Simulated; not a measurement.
Sg2+, 104 electrons, occupied as [Rn] 5f14 6d3 7s1. All-electron calculation, Dirac Kohn-Sham, PBE, spin-unpolarised, spherical densities, finite nucleus; open shells are shared between the two j in proportion to 2j + 1; Fermi nuclear charge, rms radius 5.97 fm (estimated from 0.836 A^(1/3) + 0.57 fm). Program: a radial shooting solver on a logarithmic mesh with Libxc functionals.

X-ray form factor f0, the Fourier transform of the density (f0(0) = 104):

sin(theta)/lambda (1/angstrom)  f0 (electrons)
0.05                                   102.902
0.1                                     99.906
0.15                                    95.693
0.2                                     90.926
0.25                                    86.042
0.3                                     81.270
0.4                                     72.456
0.5                                     64.865
0.6                                     58.510
0.8                                     48.814
1                                       41.889
1.25                                    35.520
1.5                                     30.528
2                                       22.696

Cost: the calculation behind this took 0.2 s of wall time on one thread (processor not recorded).
